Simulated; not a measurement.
`C=C(F)C(F)=C(F)F` + H₂ → `FC=C(F)F` + `C=CF` at 298.15 K and 1 bar (hydrogenolysis of a C–C bond).

Calculated with an electronic-structure code (gas phase, PBE0-D4/def2-TZVP geometries, no zero-point term in ΔE). CBS: MP2 limit from def2 TZ/QZ plus the TZ coupled-cluster correction, frozen cores. This one scheme is used for every species. Each species was taken in one conformer, which may not be the lowest.

```
           species  CCSD(T)/CBS energy (Eh)  H − E (kJ/mol)  S (J/(mol·K))
`C=C(F)C(F)=C(F)F`               -552.49428           166.1          358.4
                H₂                 -1.17544            35.1          130.4
        `FC=C(F)F`               -376.01861            92.1          291.6
            `C=CF`               -177.66469           127.2          252.2
```

H − E and S are ideal-gas, rigid-rotor, harmonic terms from PBE0-D4/def2-TZVP, for one conformer and one mirror image of each species. For small species the MP2-based limit differs from directly extrapolated CCSD(T) by up to some mEh (0.8 for H₂); such offsets cancel only in part. 1 Eh = 2625.50 kJ/mol, R = 8.31446 J/(mol·K).

Problem. By hand: ΔE, ΔH, ΔS and ΔG.

Solution. ΔE = (-376.01861) + (-177.66469) − (-552.49428) − (-1.17544) = -0.01358 Eh = -35.7 kJ/mol. Δ(H − E) = 92.1 + 127.2 − 166.1 − 35.1 = 18.1, so ΔH = -17.6 kJ/mol. ΔS = 291.6 + 252.2 − 358.4 − 130.4 = 55.0 J/(mol·K). ΔG = -17.6 − 298.15 × (55.0)/1000 = -34.0 kJ/mol.

Problem. By hand: the equilibrium constant, and the temperature at which ΔG would vanish if ΔH and ΔS stayed fixed.

Solution. log₁₀ K = −ΔG/(RT ln 10) = 6.0. ΔH and −TΔS have one sign here, so there is no such temperature.

TΔS isn't small against ΔH here. A doubt of 5 kJ/mol in ΔE shifts log₁₀ K by 0.9 here. Other conformers and mirror images would add mixing entropy, several J/(mol·K) or more a flexible species. These are equilibria of isolated gas molecules and say nothing of rates. Largest T1 diagnostic: 0.013 (customary marks: 0.02 for closed shells, 0.045 for open ones).

Wall-clock times of runs on species here (2 to 10 atoms): PBE0-D4/def2-TZVP relaxation (4 runs), 0.15 to 20 s each; PBE0-D4/def2-TZVP vibrational analysis (4 runs), 0.15 s to 2.2 min each. They ran on 2 to 8 threads of Arm Neoverse V1 (where recorded). Some hosts were shared, so the times are rough. The program was a development build.
